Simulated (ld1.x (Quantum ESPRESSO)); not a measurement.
Scattering properties, ultrasoft potential for Er (Z = 68)

| Item | Value |
| --- | --- |
| Element | erbium (Er) |
| Generator | ld1.x (Quantum ESPRESSO) 7.5 |
| Type | ultrasoft |
| Functional | PBE |
| Relativity | scalar-relativistic |
| Frozen core | [Kr] 4d10 |
| Valence charge | 22 |
| Reference configuration | 4f12 5s2 5p6 5d0 6s2 6p0 |
| Partial waves | 5s (bound): rcut 1.70, rcutus 2.30 bohr; 6s (bound): rcut 1.70, rcutus 2.30 bohr; 5p (bound): rcut 2.15, rcutus 2.35 bohr; 6p (bound, empty): rcut 2.15, rcutus 2.35 bohr; 5d (bound, empty): rcut 1.75, rcutus 2.35 bohr; 5d channel at 5.88 Ry: rcut 1.75, rcutus 2.35 bohr; 4f (bound): rcut 1.05, rcutus 1.25 bohr; 4f channel at 1.75 Ry: rcut 1.05, rcutus 1.25 bohr |
| Local potential | all-electron potential smoothed inside 1.75 bohr (lloc = -1) |
| Core correction | Bessel-smoothed model core inside 0.60 bohr |
| Augmentation charge | PSQ, inside the norm-conserving radii |

The phase is arctan(r·u′/u) with u = r·R(r), unwrapped; energies in Ry, scanned from -6 to 5 Ry. A pole is an energy at which the radial function vanishes at the test radius. The pseudo phase is shifted by a multiple of π to meet the all-electron one at the reference energy, and phase errors are pseudo minus all-electron; the curves can meet again beyond the range given. Levels narrower than the energy grid can be missing from the lists of poles.

| channel | radius (bohr) | reference energy (Ry) | poles, all-electron | poles, pseudo | unbroken range about the reference energy with phases within 0.05 rad | phase error 1 Ry above the reference energy (rad) |
| --- | --- | --- | --- | --- | --- | --- |
| s | 2.55 | -0.28 | -3.70, 4.03 | -3.70, 4.06 | the whole range | +0.001 |
| p | 2.55 | -0.08 | -1.62 | -1.62 | below 1.6 | -0.005 |
| d | 2.55 | -0.07 | 1.25 | 1.24 | below 4.3 | -0.003 |
| f | 2.55 | -0.23 | -0.18, 4.75 | -0.18, 4.76 | the whole range | +0.000 |

The ghost test of this file was not conclusive. Its overlap operator is not positive definite in a basis up to 400 Ry (lowest eigenvalue p -0.15), so the file is unfit for use: the generalised eigenproblem breaks down once the basis is large enough, and its test numbers describe a broken file.

Phases in the d channel:

```json
{"E (Ry)": "-6.00", "all-electron": "1.408", "pseudo": "1.407"}
{"E (Ry)": "-5.48", "all-electron": "1.400", "pseudo": "1.399"}
{"E (Ry)": "-4.96", "all-electron": "1.391", "pseudo": "1.390"}
{"E (Ry)": "-4.44", "all-electron": "1.380", "pseudo": "1.379"}
{"E (Ry)": "-3.92", "all-electron": "1.366", "pseudo": "1.365"}
{"E (Ry)": "-3.40", "all-electron": "1.349", "pseudo": "1.348"}
{"E (Ry)": "-2.88", "all-electron": "1.327", "pseudo": "1.326"}
{"E (Ry)": "-2.36", "all-electron": "1.297", "pseudo": "1.296"}
{"E (Ry)": "-1.84", "all-electron": "1.252", "pseudo": "1.251"}
{"E (Ry)": "-1.32", "all-electron": "1.175", "pseudo": "1.173"}
{"E (Ry)": "-0.80", "all-electron": "1.005", "pseudo": "1.003"}
{"E (Ry)": "-0.28", "all-electron": "0.394", "pseudo": "0.393"}
{"E (Ry)": "0.24", "all-electron": "-1.009", "pseudo": "-1.010"}
{"E (Ry)": "0.76", "all-electron": "-1.429", "pseudo": "-1.432"}
{"E (Ry)": "1.28", "all-electron": "-1.576", "pseudo": "-1.580"}
{"E (Ry)": "1.80", "all-electron": "-1.663", "pseudo": "-1.668"}
{"E (Ry)": "2.32", "all-electron": "-1.739", "pseudo": "-1.745"}
{"E (Ry)": "2.84", "all-electron": "-1.826", "pseudo": "-1.835"}
{"E (Ry)": "3.36", "all-electron": "-1.960", "pseudo": "-1.975"}
{"E (Ry)": "3.88", "all-electron": "-2.247", "pseudo": "-2.277"}
{"E (Ry)": "4.40", "all-electron": "-3.057", "pseudo": "-3.106"}
{"E (Ry)": "4.92", "all-electron": "-3.999", "pseudo": "-4.011"}
```

Cost: the calculation behind this took 2.4 s of wall time on one thread (processor not recorded).
